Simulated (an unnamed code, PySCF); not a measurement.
Energy difference 3 R1 + R2 → P1, each structure at its B3LYP-D3(BJ)/def2-TZVP stationary point, reached from a drawn start (curvature not checked).
P1, ClH7O3 (SMILES Cl.O.O.O) (charge 0, multiplicity 1):
```xyz
11

Cl     2.5158     0.1128     0.0909
H      1.4811     1.0123     0.0733
O      0.2481     1.9146     0.0648
H     -0.5397     1.3090     0.0945
H      0.1739     2.4339    -0.7432
O     -1.6800     0.0709     0.1038
H     -1.1464    -0.7561     0.0589
H     -2.2478    -0.0115     0.8763
O      0.0867    -1.9980     0.0250
H      0.9352    -1.5236     0.1039
H      0.1731    -2.5645    -0.7485
```
R1, H2O (SMILES O) (charge 0, multiplicity 1):
```xyz
3

O      0.000     0.000     0.390
H      0.000     0.765    -0.195
H      0.000    -0.765    -0.195
```
R2: HCl (SMILES Cl), charge 0, multiplicity 1.

P less R. No zero-point or thermal terms. One arrangement of each flexible species, with no search for the lowest. No counterpoise correction.

Correlated levels freeze the cores.

Programs: the unnamed code with Gaussian orbitals; PySCF for the D3/D4 terms. Each number belongs to the level named beside it.

Total energies in hartree:

```tsv
structure	PBE/def2-TZVPPD	B3LYP-D3(BJ)/def2-TZVPPD	CCSD(T)/aug-cc-pV(T+d)Z
P1	-689.823916	-690.290903	-689.411581
R1	-76.383563	-76.470022	-76.342293
R2	-460.629111	-460.838316	-460.345691
```

**Question.** Work out the reaction energy at each level in eV (1 hartree = 27.21139 eV), and say how far PBE/def2-TZVPPD lies from CCSD(T)/aug-cc-pV(T+d)Z.

**Answer.** 
- PBE/def2-TZVPPD: (-689.823916) − (-460.629111) − 3 × (-76.383563) = -0.044116 hartree = -1.200 eV
- B3LYP-D3(BJ)/def2-TZVPPD: (-690.290903) − (-460.838316) − 3 × (-76.470022) = -0.042521 hartree = -1.157 eV
- CCSD(T)/aug-cc-pV(T+d)Z: (-689.411581) − (-460.345691) − 3 × (-76.342293) = -0.039011 hartree = -1.062 eV
PBE/def2-TZVPPD less CCSD(T)/aug-cc-pV(T+d)Z: -0.138 eV. CCSD(T)/aug-cc-pV(T+d)Z is the level counted from, the highest shown, and no exact or measured value.
